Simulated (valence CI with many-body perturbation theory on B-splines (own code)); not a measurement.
## Sg⁴¹⁺: key properties

Level of theory: relativistic CI+MBPT: five valence electrons over a frozen Dirac-Fock core [Kr] 4d10 4f14, radial functions for each j: 9 s, 9 p, 8 d, 6 f, 3 g, 1 h, with the one-electron correlation potential Σ1, the two-electron term Σ2, the three-electron term Σ3, Breit, model QED; selected CI, second order for the rest, scaled by the run's own slope (own B-spline code, finite nucleus).

The last digits are not significant, and no measured levels were compared; by estimate large intervals hold to a few tenths of a per cent, small ones and those within an open d or f shell to about a per cent. The list stops below the first excitations out of the core. The start configuration was taken from a lighter ion of the sequence.

Levels are named by their leading jj configuration (3d3/2^4 stands for four electrons in 3d with j = 3/2), which in mixed levels can hold well under half, so a name can repeat and another be missing.

Rates and lifetimes use the calculated energies. Strong lines usually hold to 10 to 20 %, long lifetimes can be off by a factor of two.

Q: What is the ground level?

A: (5s^2 5p1/2^2 5p3/2) J=3/2, composition 49 % 5s2.5p3 2P° + 27 % 5s2.5p3 2D° + 24 % 5s2.5p3 4S°, g = 1.342.

Q: Name the longest-lived excited levels whose lifetime is computed, and their main decay.

A: (5s^2 5p1/2 5p3/2^2) J=5/2 at 1470300 cm⁻¹ lives 41.3 ns, mostly by E2 to (5s^2 5p1/2^2 5p3/2) J=3/2; (5s^2 5p1/2 5p3/2^2) J=1/2 at 1515100 cm⁻¹ lives 25.3 ns, mostly by M1 to (5s^2 5p1/2^2 5p3/2) J=3/2; (5s^2 5p1/2 5p3/2^2) J=3/2 at 1437300 cm⁻¹ lives 18.9 ns, mostly by M1 to (5s^2 5p1/2^2 5p3/2) J=3/2.

Q: What is the ionisation energy?

A: 1581.8 eV.

Q: Where does the other parity begin?

A: At (5s^2 5p1/2^2 5d3/2) J=3/2, 1207300 cm⁻¹.

Q: How well does LS coupling describe the low levels?

A: Among the lowest 9 levels the leading LS term, summed over configurations, holds 63 % on average. For single configurations the figures are 62 % in LS and 98 % in jj coupling. Terms mix most in the J = 5/2 level at 1508300 cm⁻¹, where the leading one holds 35 %.

Timing: the run behind this took 87 s on one thread of Arm Neoverse V2. The host was shared, so the time is rough.
